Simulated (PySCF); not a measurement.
## Gas-phase XPS of MnO3(OH), computed

Compound: MnO3(OH) (singlet state).
Cartesian coordinates in Å at the PBE0-D3(BJ)/def2-SVP level; atoms count from 1:
```xyz
6
HMnO4 angstrom
Mn     0.1999    0.3550    0.2136
O      0.0715    0.1683    1.7369
O      1.6899    0.4155   -0.1742
O     -0.4910    1.6693   -0.1979
O     -0.5274   -0.9341   -0.5660
H     -0.9429   -1.6741   -1.0124
```

Theory: delta-SCF UKS SCAN, pcX-2 on the ionised atom (unc-x2c-TZVPall on a metal), pcseg-1 elsewhere, spin-free X2C (PySCF). Binding energies are ΔSCF values: E(core-ionised, relaxed orbitals) − E(ground state) at a fixed geometry, referred to the vacuum level.

Problem. What binding energy does each computed site have?

Solution. 
```json
{"atom(s)": "O2/O3/O4", "bonded to": "Mn", "level": "O 1s", "binding energy (eV)": "538.85", "above the level's lowest (eV)": "0.00", "count": "3"}
{"atom(s)": "O5", "bonded to": "H and Mn", "level": "O 1s", "binding energy (eV)": "539.17", "above the level's lowest (eV)": "+0.32", "count": "1"}
```

Lowest listed O 1s: O2/O3/O4, bonded to Mn. Highest, 0.32 eV above it: O5, bonded to H and Mn.

Problem. Which photon energy gives electrons from O 1s of O5 a kinetic energy of 200 eV, and what is their de Broglie wavelength?

Solution. hν = 539.17 + 200 = 739.17 eV, recoil neglected; λ = 12.264 Å/√(E/eV) = 0.87 Å.

The first atom of each set that the bonding makes equivalent was ionised and stands for the set. Not every level is listed. No level of manganese is listed. Isolated species at its PBE0-D3(BJ)/def2-SVP geometry, gas phase. Metal 2p energies of this one-determinant scheme are less reliable than its 1s energies.

Cost: about 40 s of CPU time on one thread; the machine was shared, so the figure is rough.
